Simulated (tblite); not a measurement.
C9H10O2.
Geometry (GFN2-xTB, Å), atoms numbered from 1 in this order:
```xyz
21
C9H10O2 angstrom
C      3.4762    0.2756   -0.3757
C      2.7170    0.3997    0.9381
O      1.3162    0.5490    0.7155
C      0.6151   -0.5724    0.4953
O      1.0996   -1.6783    0.5159
C     -0.8170   -0.2965    0.2236
C     -1.6434   -1.3664   -0.1119
C     -2.9791   -1.1495   -0.3909
C     -3.4980    0.1344   -0.3333
C     -2.6798    1.2011    0.0044
C     -1.3419    0.9918    0.2821
H      3.1741   -0.6313   -0.8937
H      4.5432    0.2293   -0.1779
H      3.2672    1.1318   -1.0127
H      3.0152    1.2987    1.4819
H      2.8876   -0.4863    1.5587
H     -1.2156   -2.3569   -0.1511
H     -3.6176   -1.9794   -0.6549
H     -4.5417    0.3049   -0.5537
H     -3.0872    2.2003    0.0499
H     -0.6991    1.8173    0.5448
```

Calculated harmonic vibrations of the isolated species, GFN2-xTB (tblite), most abundant isotopes, no scaling. Against measured fundamentals such values can be off by several per cent, at times by over 20. One conformer, not necessarily the lowest.

Harmonic wavenumbers (cm⁻¹): 31.5, 54.2, 81.6, 140.2, 166.2, 209.2, 307.0, 322.9, 364.5, 398.8, 437.0, 484.8, 587.6, 645.6, 650.8, 692.9, 782.3, 791.6, 852.0, 879.5, 913.8, 918.5, 932.0, 935.1, 982.2, 1055.5, 1078.5, 1095.7, 1111.7, 1126.7, 1163.1, 1180.7, 1185.3, 1236.0, 1259.4, 1273.8, 1325.2, 1328.0, 1398.9, 1434.9, 1439.7, 1462.0, 1479.8, 1490.4, 1586.8, 1594.0, 1739.9, 2942.5, 2977.7, 3043.4, 3049.5, 3053.2, 3077.4, 3084.4, 3091.8, 3099.5, 3106.8.

A = 2973, B = 616.7, C = 539.1 MHz; mass 150.068 u (most abundant isotopes); point group C1, symmetry number 1.

Problem. What is the zero-point energy?

Solution. ½Σν̃ = 36567 cm⁻¹ = 104.55 kcal/mol.

Problem. Give the ideal-gas entropy at 400 K and 1 bar in the rigid-rotor, harmonic-oscillator model (classical rotation).

Solution. Translation 42.41, rotation 31.04, vibration 42.72: S = 116.2 cal/(mol K).

Problem. And Cp and H(400 K) − H(0)?

Solution. Cp = 52.42 cal/(mol K), of which vibrations give 44.47 (their classical limit is 57 R = 113.3); H(400 K) − H(0) = 11.90 kcal/mol without the zero-point energy, 8.72 from vibrations.

Problem. What must be added to the electronic energy to get the Gibbs energy at 400 K and 1 bar?

Solution. ZPE + [H(400 K) − H(0)] − T·S = 104.55 + 11.90 − 46.47 = 69.98 kcal/mol.

Problem. Which modes carry the vibrational entropy at 400 K?

Solution. 31.5 cm⁻¹: 6.32; 54.2 cm⁻¹: 5.24; 81.6 cm⁻¹: 4.43; 140.2 cm⁻¹: 3.37; 166.2 cm⁻¹: 3.04; 209.2 cm⁻¹: 2.60 cal/(mol K); the other 51 give 17.73 together.

Problem. Blend soft modes into free rotors: weight 1/[1 + (100 cm⁻¹/ν̃)⁴] for the oscillator and the rest for a rotor with moment μB/(μ + B), μ = h/(8π²ν), B = 10⁻⁴⁴ kg m². What vibrational entropy results?

Solution. 38.44 cal/(mol K) in place of 42.72, which changes −T·S at 400 K by +1.71 kcal/mol.

Hindered rotation and anharmonicity are outside this model. Other conformers, if any are populated, would add a mixing term that is left out. The structure is chiral; the term R ln 2 for an equal mix with its mirror image is left out.

Time: 0.65 s wall, 1.3 s CPU. Hardware: 2 threads of an Intel Xeon 6975P-C, no GPU, shared host with 192 logical CPUs at a one-minute load of 52. The figure is for the frequency step alone.
